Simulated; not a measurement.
Reactions of `FC[S][AlH2]`.

Program: an electronic-structure code. Geometries: PBE0-D4/def2-TZVP. ΔE: electronic, gas phase. CCSD(T)/CBS adds triple-zeta CCSD(T) − MP2 to the extrapolated MP2 energy (def2 sets, frozen cores). This one scheme is used for every species. DFT in def2-TZVPP. def2 core potentials past Kr. For Sn outer-core shells are correlated without core-valence functions, which leaves a few kJ/mol of doubt a bond. One conformer a species, not always the lowest. Close contacts that the SMILES don't draw, and that count in the energies: Al···F 2.00 Å in `FC[S][AlH2]`.

```csv
reaction,B2PLYP (kJ/mol),CCSD(T)/def2-SVP (kJ/mol)
`FC[S][AlH2]` + `[SiH3]OBS` → `[AlH2][BH]O[SiH3]` + `FCSS`,268,300
`FC[S][AlH2]` + `C=N` → `N=[CH][AlH2]` + `FCS`,131,139
`FC[S][AlH2]` + `SBS` → `[AlH2][S]BS` + `FCS`,17,30
`FC[S][AlH2]` + `C[S][SnH3]` → `[AlH2][S][SnH3]` + `CSCF`,-26,-16
```

(1) Give the CCSD(T)/CBS values in the same order. (Estimate.)

Largest T1 diagnostic: 0.014, for `SBS`.

## Answers

(1) The program gave: 272, 137, 18, -24 kJ/mol.

Wall times of runs on species here: PBE0-D4/def2-TZVP vibrational analysis (12 runs), 11 s to 2.9 min each. They ran on 2 threads of various AMD EPYC, Arm Neoverse and Intel Xeon processors (where recorded). Some shared hosts; development build.
